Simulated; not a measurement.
Computed with an electronic-structure code on PBE0-D4/def2-TZVP structures; ΔE is electronic, products minus reactants. CCSD(T)/CBS is the MP2 limit (def2-TZVPP, def2-QZVPP) plus CCSD(T) − MP2 in def2-TZVPP, frozen cores. This one scheme is used for every species. Each species was taken in one conformer, which may not be the lowest.

Consider the β-hydride elimination: `CC[O][Al]([F])[F]` → `[F][AlH][F]` + acetaldehyde.

`CC[O][Al]([F])[F]`:

Cartesian coordinates in Å:
```
C -0.642 0.794 0.959
C -0.445 -0.679 0.682
O 0.613 -0.925 -0.211
Al 1.179 -0.318 -1.650
F 2.575 -0.901 -2.270
F 0.393 0.842 -2.502
H -1.457 0.945 1.671
H -0.891 1.335 0.041
H 0.265 1.230 1.386
H -1.369 -1.113 0.281
H -0.219 -1.210 1.613
```

`[F][AlH][F]`:

Cartesian coordinates in Å:
```
F 0.876 -0.480 1.278
Al -0.032 0.003 0.002
F 0.738 0.349 -1.402
H -1.582 0.128 0.121
```

`CC=O`:

```xyz
7

C     0.478    0.435    0.011
C    -0.648   -0.548   -0.014
O    -1.811   -0.255   -0.026
H     1.098    0.255    0.895
H     0.102    1.457    0.015
H     1.122    0.272   -0.860
H    -0.340   -1.617   -0.021
```

```csv
species,CCSD(T)/CBS(def2) energy (Eh)
`CC[O][Al]([F])[F]`,-596.09937
`[F][AlH][F]`,-442.35155
`CC=O`,-153.66816
```

Q: Work out ΔE.

A: ΔE = (-442.35155) + (-153.66816) − (-596.09937) = 0.07966 Eh = +209.1 kJ/mol.

Largest T1 diagnostic among the species: 0.014.

From BLYP to BHLYP (50 % exact exchange), in def2-TZVPP and without D4, ΔE moves by +39.2 kJ/mol. In def2-TZVPP, CCSD(T) changes the Hartree–Fock value by +18.4 kJ/mol (the triples alone add −1.8 kJ/mol) and MP2 changes it by +27.6 kJ/mol. The D4 term adds +13.7 kJ/mol with B3LYP and +7.6 kJ/mol with PBE0; it sums over pairs of atoms, weighted by their polarisabilities, and B3LYP, whose exchange is more repulsive, gets the larger term.

B3LYP here is the variant with VWN-RPA as its local correlation; programs differ in this.

Wall-clock times of runs on species here (4 to 11 atoms): PBE0-D4/def2-TZVPP single point (3 runs), 0.75 to 2.5 s each on 2 to 4 threads; CCSD(T)/def2-QZVPP single point, 11 s on one NVIDIA H100 GPU, with 2 threads; PBE0-D4/def2-TZVP relaxation (3 runs), 9.5 to 42 s each on 2 to 4 threads; PBE0-D4/def2-TZVP vibrational analysis (3 runs), 21 s to 2.4 min each on 2 to 4 threads. They ran on Arm Neoverse V1 or Arm Neoverse V2 (where recorded). Some hosts and some GPUs were shared, so the times are rough. The program was a development build.
